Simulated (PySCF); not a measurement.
Isomers of C3H12AlAs, mass 149.997 u with the commonest isotopes. Method: PySCF 2.14.0, PBE0-D3(BJ)/def2-SVP geometry optimisation, gas phase. One conformer each, none proved a minimum here; rigid rotors.

Question: Order these by rotational constant C, smallest first.
A. `[CH3:1][CH2:2][CH2:3][AsH2+:4][AlH3-:5]` with C1–C2–C3–As4 -64°, C2–C3–As4–Al5 69°
B. `[CH3:1][CH2:2][Al@@H-:3]([CH3:4])[AsH3+:5]` with C1–C2–Al3–C4 -163°
C. `[CH3:1][CH2:2][CH2:3][AlH2-:4][AsH3+:5]` with C1–C2–C3–Al4 -61°, C2–C3–Al4–As5 83°

Answer: C (926.0 MHz), B (965.8 MHz), A (1082 MHz).

Question: Order these by radius of gyration √(Σ m r²/M), largest first.
A. `[CH3:1][CH2:2][CH2:3][AlH2-:4][AsH3+:5]` with C1–C2–C3–Al4 -61°, C2–C3–Al4–As5 83°
B. `[CH3:1][CH2:2][Al@@H-:3]([CH3:4])[AsH3+:5]` with C1–C2–Al3–C4 -163°
C. `[CH3:1][CH2:2][CH2:3][AsH2+:4][AlH3-:5]` with C1–C2–C3–As4 -64°, C2–C3–As4–Al5 69°

Answer: A (1.950 Å), B (1.909 Å), C (1.799 Å).

Question: Order these by rotational constant B, largest first.
A. `[CH3:1][CH2:2][Al@@H-:3]([CH3:4])[AsH3+:5]` with C1–C2–Al3–C4 -163°
B. `[CH3:1][CH2:2][CH2:3][AsH2+:4][AlH3-:5]` with C1–C2–C3–As4 -64°, C2–C3–As4–Al5 69°
C. `[CH3:1][CH2:2][CH2:3][AlH2-:4][AsH3+:5]` with C1–C2–C3–Al4 -61°, C2–C3–Al4–As5 83°

Answer: B (1550 MHz), A (1456 MHz), C (1154 MHz).

| SMILES | point group | Ia (u·Å²) | Ib (u·Å²) | Ic (u·Å²) | κ | μa (D) | μb (D) | μc (D) |
| --- | --- | --- | --- | --- | --- | --- | --- | --- |
| CCC[AsH2+][AlH3-] | C1 | 177.87 | 326.00 | 467.00 | -0.47 | 4.07 | 2.96 | 0.07 |
| C[CH2][Al@@H-]([CH3])[AsH3+] | C1 | 222.95 | 347.14 | 523.28 | -0.25 | 2.95 | 1.09 | 1.22 |
| CC[CH2][AlH2-][AsH3+] | C1 | 156.64 | 438.10 | 545.79 | -0.80 | 2.25 | 2.65 | 0.87 |

Time and hardware: 3 timed runs behind this (PBE0-D3(BJ)/def2-SVP geometry optimisation; inputs of 17 atoms) took 2.9 to 5.3 min of wall time each, on one thread of Arm Neoverse N1 or Arm Neoverse V2 (where recorded). Some hosts were shared with other jobs.
